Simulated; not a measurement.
Species: the iron ion Fe+. Configuration: [Ar] 3d6 4s1.

All-electron calculation, Dirac Kohn-Sham, LDA (Slater exchange, Perdew-Wang correlation), spin-unpolarised, spherical densities, finite nucleus; open shells fill j = l - 1/2 first; Fermi nuclear charge, rms radius 3.7377 fm. Program: a radial shooting solver on a logarithmic mesh with Libxc functionals.

Energy parts (eV):
part                      energy
total                 -34555.467
kinetic                35020.021
electron-nucleus      -82559.019
Hartree                14427.889
exchange-correlation   -1444.358

Orbitals (lengths in bohr, moments of r in powers of bohr; <r^-3> diverges for s and p1/2; r(max) is where P^2 peaks):
orbital,occ.,eigenvalue (eV),r(max),<r^-3>
1s1/2,2,-6990.280,0.03833,-
2s1/2,2,-826.0416,0.2229,-
2p1/2,2,-714.5028,0.1781,-
2p3/2,4,-702.0516,0.1806,468.5
3s1/2,2,-102.0578,0.7014,-
3p1/2,2,-69.5316,0.7081,-
3p3/2,4,-67.9810,0.7155,58.70
3d3/2,4,-16.3355,0.7064,5.061
3d5/2,2,-16.1803,0.7091,4.966
4s1/2,1,-12.6212,2.273,-
4p1/2,0,-7.5966,2.799,-
4p3/2,0,-7.5092,2.827,3.341
4d3/2,0,-2.4231,5.201,0.1693
4d5/2,0,-2.4180,5.213,0.1683
4f5/2,0,-0.9077,13.79,0.0007428
4f7/2,0,-0.9077,13.79,0.0007428
5s1/2,0,-3.2947,6.241,-

The highest occupied level is 4s1/2 at -12.621 eV. The electron density at the nucleus is 1.501e+04 e/bohr^3.

Run time: the calculation behind this took 0.11 s of wall time on one thread (processor not recorded).
